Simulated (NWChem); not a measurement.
System: B2H6; SMILES of its parts B.B

```xyz
8

B      0.0000     0.8812     0.0000
B      0.0000    -0.8812     0.0000
H      0.0000     0.0000     0.9937
H      1.0513     1.4670     0.0000
H     -1.0513     1.4670     0.0000
H      0.0000     0.0000    -0.9937
H      1.0513    -1.4670     0.0000
H     -1.0513    -1.4670     0.0000
```
Atoms are numbered in this order, from 1.

Computed with NWChem. Geometry: optimised at PBE0/def2-SVP. Level: PBE0/aug-cc-pVDZ; the question gives the wavelength of the field.

Estimate the computed values for field 400 nm. Quantities: isotropic polarisability (bohr³); anisotropy (bohr³).


```json
{
  "isotropic polarisability (bohr³)": "36.7",
  "anisotropy (bohr³)": "11.8"
}
```
